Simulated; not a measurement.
Reactions of `[SiH3][O][Cd][Cl]`.

Calculated with an electronic-structure code (gas phase, PBE0-D4/def2-TZVP geometries, no zero-point term in ΔE). CCSD(T)/CBS is the MP2 limit (def2-TZVPP, def2-QZVPP) plus CCSD(T) − MP2 in def2-TZVPP, frozen cores. This one scheme is used for every species. Double bonds are as drawn, so ΔE can hold a change between cis and trans. Elements past krypton have def2 core potentials. For Br, Cd, Mg, Sn outer-core shells are correlated without core-valence functions, which leaves a few kJ/mol of doubt a bond. Scalar relativity is left out up to krypton. Each species was taken in one conformer, which may not be the lowest.

Task: Order these by ΔE at CCSD(T)/CBS, lowest first. (Best estimate.)
A. `[SiH3][O][Cd][Cl]` + `COB(S)Cl` → `[Cl][Cd][Cl]` + `COB(S)O[SiH3]`
B. `[SiH3][O][Cd][Cl]` + `[CH3][Mg][NH2]` → `[NH2][Cd][Cl]` + `[CH3][Mg][O][SiH3]`
C. `[SiH3][O][Cd][Cl]` + `FCS` → `FCS[SiH3]` + `[OH][Cd][Cl]`
D. `[SiH3][O][Cd][Cl]` + `F/C=C/Br` → `[SiH3][O][Cd][Br]` + `F/C=C/Cl`
E. `[SiH3][O][Cd][Cl]` + `C[SiH]([SiH3])CF` → `FC[SiH]([SiH3])[SiH3]` + `C[O][Cd][Cl]`
F. `[SiH3][O][Cd][Cl]` + `C[O][Sn][F]` → `C[O][Cd][Cl]` + `[F][Sn][O][SiH3]`
G. `[SiH3][O][Cd][Cl]` + HCl → `[Cl][Cd][Cl]` + `O[SiH3]`
H. `[SiH3][O][Cd][Cl]` + `N=C(O)F` → `N=C(F)O[SiH3]` + `[OH][Cd][Cl]`

Result: A (-1.37 eV), G (-0.97 eV), B (-0.78 eV), D (-0.19 eV), F (+0.14 eV), H (+0.41 eV), C (+0.54 eV), E (+2.16 eV).

Largest T1 diagnostic: 0.017, for `C[O][Sn][F]`.

Wall times of runs on species here (2 to 14 atoms): PBE0-D4/def2-TZVPP single point (22 runs), 0.2 to 7.5 s each on 2 to 4 threads, plus one NVIDIA H100 GPU for 2 of the runs; PBE0-D4/def2-TZVP vibrational analysis (17 runs), 1.5 s to 3.4 min each on 2 to 4 threads. They ran on various AMD EPYC, Arm Neoverse and Intel Xeon processors (where recorded). Some hosts and some GPUs were shared with other jobs. The program was a development build.
